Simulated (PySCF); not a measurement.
From one molecule to another.

First species: C5H7F.
SMILES with atom numbers: `[CH3:1][C@@H:2]1[CH:3]=[CH:4][C@H:5]1[F:6]` (hydrogens: H7, H8, H9 on C1; H10 on C2; H11 on C3; H12 on C4; H13 on C5)

Cartesian coordinates in Å at the GFN2-xTB level; atoms count from 1:
```
atom  x, y, z in Å
C1    -1.5696    0.3203   -0.3582
C2    -0.2780    0.2531    0.4375
C3     0.9308    0.9585   -0.1318
C4     1.6800   -0.1377   -0.1997
C5     0.5763   -1.0387    0.2853
F6     0.8145   -1.7288    1.4493
H7    -1.9920    1.3209   -0.3030
H8    -2.2967   -0.3844    0.0388
H9    -1.3846    0.0802   -1.4032
H10   -0.4597    0.4885    1.4880
H11    1.0854    1.9879   -0.3959
H12    2.6916   -0.3536   -0.4856
H13    0.1975   -1.7657   -0.4391
```

Second species: C2H9NSi3.
Geometry (GFN2-xTB, Å), atoms numbered from 1 in this order:
```
atom  x, y, z in Å
C1     3.048   -1.147    0.312
C2     2.254   -0.251    0.198
Si3    0.988    1.095    0.047
N4    -0.612    0.394   -0.049
Si5   -1.245   -0.417    1.359
Si6   -1.391    0.130   -1.586
H7     3.749   -1.927    0.407
H8     1.043    1.934    1.248
H9     1.229    1.850   -1.182
H10   -0.755   -1.799    1.414
H11   -2.703   -0.397    1.258
H12   -0.795    0.327    2.535
H13   -1.037   -1.187   -2.126
H14   -2.834    0.216   -1.368
H15   -0.944    1.187   -2.490
```

Levels: PBE0/def2-SVPD for dipole moment, HOMO energy, LUMO energy, HOMO–LUMO gap, static isotropic polarisability and electronic spatial extent ⟨r²⟩ about the centre of nuclear charge; TDDFT PBE0/def2-SVPD for lowest singlet excitation; TDA PBE0/def2-SVPD for lowest triplet excitation (Tamm–Dancoff); GFN2-xTB for rotational constant A and rotational constant C. Geometries: GFN2-xTB. Each species is one conformer at its optimised geometry, gas phase, non-relativistic unless stated. Electronic properties by PySCF.

Dipoles, sizes and rotational constants follow the conformer. The torsions of the flexible species, by atom-mapped SMILES:
- `[CH:1]#[C:2][SiH2:3][N:4]([SiH3:5])[SiH3:6]`: C2–Si3–N4–Si5 68°

(1) Which has the higher S1 energy?

(2) Which of the two has the higher HOMO–LUMO gap, and by how much?

(3) Which of the two has the higher ⟨r²⟩, and by how much?

(4) Which of the two has the higher HOMO energy, and by how much?

(5) Which has the higher LUMO energy?

(6) Which of the two has the higher rotational constant C, and by how much?

(7) Which has the higher static isotropic polarisability?

(8) Which has the higher rotational constant A?

## Answers

(1) The first: 6.81 eV against 5.79 eV, a difference of 1.02 eV.

(2) The first: 7.53 eV against 7.05 eV, a difference of 0.48 eV.

(3) The second: 1275 bohr² against 549 bohr², a difference of 726 bohr².

(4) The second: -7.65 eV against -7.78 eV, a difference of 0.13 eV.

(5) The first: -0.25 eV against -0.60 eV, a difference of 0.35 eV.

(6) The first: 2.376 GHz against 1.017 GHz, a difference of 1.359 GHz.

(7) The second: 104.7 au against 57.0 au, a difference of 47.7 au.

(8) The first: 5.526 GHz against 2.345 GHz, a difference of 3.181 GHz.

On the first: The polarisability is 8.45 Å³ as a volume (1 au = 0.148185 Å³), or 1.24 au for each of the 46 electrons. In atomic units the dipole is 0.79 e·bohr (1 au = 2.5417 D).

On the second: In atomic units the dipole is 0.16 e·bohr (1 au = 2.5417 D). The vertical singlet–triplet gap S1 − T1 is 0.86 eV (TDDFT singlet less Tamm–Dancoff triplet; S1: HOMO→LUMO, weight 0.96; T1: HOMO−1→LUMO+1, weight 0.31, beside HOMO−2→LUMO, weight 0.30).

Cost: of two timed runs behind this (TDDFT PBE0/def2-SVPD; inputs of 13 to 15 atoms), the shorter took 30 s of wall time and the longer 32 s, on one thread of Arm Neoverse V1 (where recorded). Some hosts were shared with other jobs, which can slow a run.
